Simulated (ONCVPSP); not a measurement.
## How hard is this Au (Z = 79) ONCV potential?

ONCVPSP 4.0.1 input, shortened (lines: element, Z, core and valence counts, functional; n l f; lmax; l rc ep ncon nbas qcut; lloc lpopt rc5 dvloc0; l nproj debl; icmod fcfact rcfact), PBEsol, scalar-relativistic:

```
  Au 79.00   10    5  -116133      upf
    1    0    2.00
    2    0    2.00
    2    1    6.00
    3    0    2.00
    3    1    6.00
    3    2   10.00
    4    0    2.00
    4    1    6.00
    4    2   10.00
    4    3   14.00
    5    0    2.00
    5    1    6.00
    5    2   10.00
    6    0    0.50
    6    1    0.50
    3
    0    1.75    0.00    4    8    7.40
    1    1.60    0.00    4    8   11.00
    2    1.80    0.00    3    8    8.40
    3    1.60    0.27    4    7    7.40
    3    5    1.60    0.00
    0    3    0.60
    1    2    3.20
    2    2    2.60
    3    0    3.00
    0    0.00    0.00
```

Question: For each optimised wave give the share of its norm inside rc, the residual kinetic energy above qcut (Ha) and the cutoffs (Ha) for errors of 10, 1, 0.1 and 0.01 mHa per electron.

Answer:

```json
{"wave": "5s", "norm inside rc": "0.987", "residual KE": "1.1e-06", "10 mHa": "9.1", "1 mHa": "17.7", "0.1 mHa": "21.6", "0.01 mHa": "24.7"}
{"wave": "6s", "norm inside rc": "0.126", "residual KE": "5.1e-06", "10 mHa": "6.7", "1 mHa": "18.0", "0.1 mHa": "22.6", "0.01 mHa": "26.5"}
{"wave": "s projector 3", "norm inside rc": "0.074", "residual KE": "4.1e-06", "10 mHa": "5.9", "1 mHa": "17.4", "0.1 mHa": "22.4", "0.01 mHa": "26.1"}
{"wave": "5p", "norm inside rc": "0.915", "residual KE": "2.3e-08", "10 mHa": "22.9", "1 mHa": "32.9", "0.1 mHa": "40.2", "0.01 mHa": "46.1"}
{"wave": "6p", "norm inside rc": "0.017", "residual KE": "9.0e-10", "10 mHa": "7.6", "1 mHa": "21.2", "0.1 mHa": "32.8", "0.01 mHa": "40.8"}
{"wave": "5d", "norm inside rc": "0.690", "residual KE": "2.4e-08", "10 mHa": "16.2", "1 mHa": "21.2", "0.1 mHa": "25.3", "0.01 mHa": "28.6"}
{"wave": "d projector 2", "norm inside rc": "0.103", "residual KE": "3.2e-08", "10 mHa": "16.1", "1 mHa": "21.2", "0.1 mHa": "25.4", "0.01 mHa": "28.8"}
{"wave": "f projector 1", "norm inside rc": "0.001", "residual KE": "1.8e-06", "10 mHa": "1.0", "1 mHa": "4.2", "0.1 mHa": "12.8", "0.01 mHa": "21.5"}
```

The occupied waves need 33 Ha and 40 Ha for 1 and 0.1 mHa. Rows with under 1 % of the norm inside rc give no meaningful cutoff. 1 of 4 tests not solved or not reliable.

Timing: the ONCVPSP run behind this took 4.6 s (wall time) on one thread (processor not recorded).
